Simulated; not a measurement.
Tl4+, 77 electrons, occupied as [Kr] 4d10 4f14 5s2 5p5 5d9 5f1 (not the ground configuration).

All-electron calculation, Dirac Kohn-Sham, exchange-only LDA, spin-unpolarised, spherical densities, point nucleus; open shells fill j = l - 1/2 first. Program: a radial shooting solver on a logarithmic mesh with Libxc functionals.

Energy parts (eV):
total: -551353.82
kinetic: 639207.78
electron-nucleus: -1389950.55
Hartree: 209195.19
exchange: -9806.24

Orbitals (lengths in bohr, moments of r in powers of bohr):
orbital  occ.  eigenvalue (eV)      <r^2>      <r>
1s1/2       2        -85477.77  0.0003691  0.01632
2s1/2       2        -15252.38   0.005552  0.06809
2p1/2       2        -14645.45   0.003914  0.05591
2p3/2       4        -12581.59   0.005097  0.06470
3s1/2       2        -3681.198    0.03602   0.1771
3p1/2       2        -3407.301    0.03276   0.1675
3p3/2       4        -2948.563    0.03913   0.1836
3d3/2       4        -2495.789    0.02988   0.1595
3d5/2       6        -2397.763    0.03161   0.1644
4s1/2       2        -863.0353     0.1734   0.3917
4p1/2       2        -745.1320     0.1761   0.3932
4p3/2       4        -633.3223     0.2080   0.4278
4d3/2       4        -440.7091     0.2172   0.4334
4d5/2       6        -419.8442     0.2282   0.4446
4f5/2       6        -170.8286     0.2579   0.4635
4f7/2       8        -166.2134     0.2650   0.4699
5s1/2       2        -183.6639     0.8483   0.8702
5p1/2       2        -143.4970     0.9715   0.9287
5p3/2       3        -122.3445      1.164    1.016
5d3/2       4         -66.0426      1.778    1.246
5d5/2       5         -63.3946      1.884    1.282
5f5/2       1         -20.1264      8.813    2.749
5f7/2       0         -20.0357      8.948    2.772
6s1/2       0         -49.6110      4.530    2.017
6p1/2       0         -39.4012      5.787    2.277
6p3/2       0         -36.0351      6.767    2.464

The highest occupied level is 5f5/2 at -20.126 eV. The configuration is held as typed, so some empty levels lie below it. The density falls to 0.001 e/bohr^3 at r = 3.83 bohr. Summed over all electrons, <r^2> = 40.55 bohr^2, which gives a Langevin (diamagnetic) susceptibility term of -32.1 x 10^-6 cm^3/mol.

The run behind this needed 0.25 s (wall time) on one thread (processor not recorded).
